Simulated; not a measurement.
Values are calculated unless marked as measured or tabulated.
All-electron atom: neutral krypton in [Kr].

Level of theory: scalar-relativistic Kohn-Sham, LDA (Slater exchange, VWN5 correlation), spin-unpolarised, spherical densities, finite nucleus; Fermi nuclear charge, rms radius 4.1884 fm (a radial shooting solver on a logarithmic mesh with Libxc functionals).

Energy parts (eV):
part                       energy
total                  -75833.614
kinetic                 77540.502
electron-nucleus      -183002.606
Hartree                 32159.544
exchange-correlation    -2531.055

Orbitals (lengths in bohr, moments of r in powers of bohr; <r^-3> diverges for s and p1/2):
| orbital | occ. | eigenvalue (eV) | <r^-3> |
|---|---|---|---|
| 1s | 2 | -14135.43 | - |
| 2s | 2 | -1861.825 | - |
| 2p | 6 | -1647.752 | 1493 |
| 3s | 2 | -263.0631 | - |
| 3p | 6 | -194.9110 | 222.1 |
| 3d | 10 | -81.7100 | 26.94 |
| 4s | 2 | -23.2269 | - |
| 4p | 6 | -9.3926 | 18.34 |
| 5s | 0 | -0.4138 | - |

The highest occupied level is 4p at -9.393 eV. The electron density at the nucleus is 4.99e+04 e/bohr^3 (large components only). The density falls to 0.001 e/bohr^3 at r = 4.04 bohr. Summed over all electrons, <r^2> = 39.19 bohr^2, which gives a Langevin (diamagnetic) susceptibility term of -31 x 10^-6 cm^3/mol.

Time and hardware: the calculation behind this took 1.1 s (wall time) on one thread (processor not recorded).
